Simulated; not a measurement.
Reactions of `C[Si](O)(O)F`.

Computed with an electronic-structure code on PBE0-D4/def2-TZVP structures; ΔE is electronic, products minus reactants. CCSD(T)/CBS adds triple-zeta CCSD(T) − MP2 to the extrapolated MP2 energy (def2 sets, frozen cores). This one scheme is used for every species. def2 core potentials past Kr. For Ga, Mo outer-core shells are correlated without core-valence functions, which leaves a few kJ/mol of doubt a bond. Scalar relativity is left out up to krypton. Each species was taken in one conformer, which may not be the lowest.

(1) Order these by ΔE at CCSD(T)/CBS, lowest first. (An estimate is asked.)
A. `C[Si](O)(O)F` + `C[O][Mo](=[O])(=[O])[F]` → `CO[Si](C)(O)F` + `[O]=[Mo](=[O])([OH])[F]`
B. `C[Si](O)(O)F` + `O[SiH]([SiH3])S` → `C[SiH](O)F` + `O[SiH2][SiH](O)S`
C. `C[Si](O)(O)F` + `O[CH2][GaH2]` → `CO[CH2][GaH2]` + `O[SiH](O)F`
D. `C[Si](O)(O)F` + `F[SiH](S)S` → `C[Si](O)(F)F` + `O[SiH](S)S`

Largest T1 diagnostic: 0.025, for `[O]=[Mo](=[O])([OH])[F]`.

## Answers

(1) D (-7.4 kJ/mol), A (+15.3 kJ/mol), B (+41.1 kJ/mol), C (+89.6 kJ/mol).

Wall times of runs on species here: PBE0-D4/def2-TZVP vibrational analysis (11 runs), 54 s to 2.7 min each. They ran on 2 to 4 threads of various AMD EPYC, Arm Neoverse and Intel Xeon processors (where recorded), plus one NVIDIA H100 GPU for one of the runs. Some shared hosts and GPUs; development build.
